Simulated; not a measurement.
Results of a calculation; reference values are marked as such.
Lu II, 70 electrons, occupied as [Kr] 4d10 4f14 5s2 5p5 6s2 7s1 (not the ground configuration). Level of theory: scalar-relativistic Kohn-Sham, LDA (Slater exchange, Perdew-Wang correlation), spin-polarised, spherical densities, finite nucleus; open shells are filled with parallel spins first (spin-orbit coupling, left out, can overturn this in heavy ions); Fermi nuclear charge, rms radius 5.37 fm (a radial shooting solver on a logarithmic mesh with Libxc functionals).

Normalised radial functions P(r) = r R(r), r in bohr:

r         6s down
0.002216   0.0380
0.003609   0.0512
0.00588    0.0633
0.009655   0.0658
0.01573    0.0439
0.02562   -0.0152
0.04174   -0.0896
0.06854   -0.0831
0.1117     0.0730
0.1819     0.1322
0.2963    -0.1415
0.4866    -0.1136
0.7927     0.3217
1.291      0.0903
2.104     -0.5793
3.427     -0.5706
5.628     -0.1407
9.168     -0.0070
14.94     0.0000

6s down: eigenvalue -15.313 eV, 5 radial nodes at r = 0.0231, 0.0921, 0.239, 0.552, 1.38 bohr, <r> = 2.95 bohr, 90 % of the charge inside 4.24 bohr.

Timing: the run behind this took 0.28 s of wall time on one thread (processor not recorded).
